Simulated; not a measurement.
Task: The table gives one normalised radial function P(r) = r R(r) of At3+ in [Hg] 6p2 (r in bohr). All-electron calculation, non-relativistic Kohn-Sham, PBE, spin-polarised, spherical densities, point nucleus; open shells are filled with parallel spins first (spin-orbit coupling, left out, can overturn this in heavy ions); relativity is left out, which matters for an element this heavy. Program: a radial shooting solver on a logarithmic mesh with Libxc functionals.

| r | P |
|---|---|
| 0.0007963 | 0.0000 |
| 0.000927 | 0.0000 |
| 0.001079 | 0.0000 |
| 0.001246 | 0.0000 |
| 0.001451 | 0.0000 |
| 0.001689 | 0.0000 |
| 0.001966 | 0.0000 |
| 0.002271 | 0.0001 |
| 0.002644 | 0.0001 |
| 0.003078 | 0.0002 |
| 0.003555 | 0.0003 |
| 0.004138 | 0.0004 |
| 0.004817 | 0.0007 |
| 0.005564 | 0.0010 |
| 0.006477 | 0.0016 |
| 0.00754 | 0.0024 |
| 0.008778 | 0.0036 |
| 0.01014 | 0.0054 |
| 0.0118 | 0.0081 |
| 0.01374 | 0.0121 |
| 0.01587 | 0.0176 |
| 0.01847 | 0.0259 |
| 0.0215 | 0.0375 |
| 0.02483 | 0.0527 |
| 0.02891 | 0.0742 |
| 0.03366 | 0.1027 |
| 0.03918 | 0.1390 |
| 0.04525 | 0.1810 |
| 0.05268 | 0.2321 |
| 0.06133 | 0.2873 |
| 0.07083 | 0.3377 |
| 0.08245 | 0.3801 |
| 0.09599 | 0.3988 |
| 0.1109 | 0.3819 |
| 0.1291 | 0.3149 |
| 0.1502 | 0.1908 |
| 0.1749 | 0.0144 |
| 0.202 | -0.1820 |
| 0.2352 | -0.3840 |
| 0.2738 | -0.5329 |
| 0.3162 | -0.5813 |
| 0.3681 | -0.5033 |
| 0.4285 | -0.2894 |
| 0.4948 | 0.0112 |
| 0.5761 | 0.3758 |
| 0.6707 | 0.7179 |
| 0.7807 | 0.9712 |
| 0.9017 | 1.0894 |
| 1.05 | 1.0772 |
| 1.222 | 0.9496 |
| 1.411 | 0.7645 |
| 1.643 | 0.5503 |
| 1.913 | 0.3566 |
| 2.209 | 0.2131 |
| 2.572 | 0.1095 |
| 2.994 | 0.0488 |
| 3.485 | 0.0185 |
| 4.025 | 0.0062 |
| 4.686 | 0.0016 |
| 5.455 | 0.0003 |
| 6.3 | 0.0001 |
| 7.334 | 0.0000 |

Which n and l does it have? It may be an empty orbital.

Result: n = 5, l = 2: the number of nodes gives n - l - 1 = 2, the rise at small r (about r^(l+1)) gives l, and the extent must fit the shell. The curve is that of 5d down; the table hardly tells the two spins apart. 5d down: eigenvalue -73.728 eV, 2 radial nodes at r = 0.177, 0.492 bohr, <r> = 1.10 bohr, 90 % of the charge inside 1.61 bohr.

Time and hardware: the calculation behind this needed 0.28 s on one thread (processor not recorded).
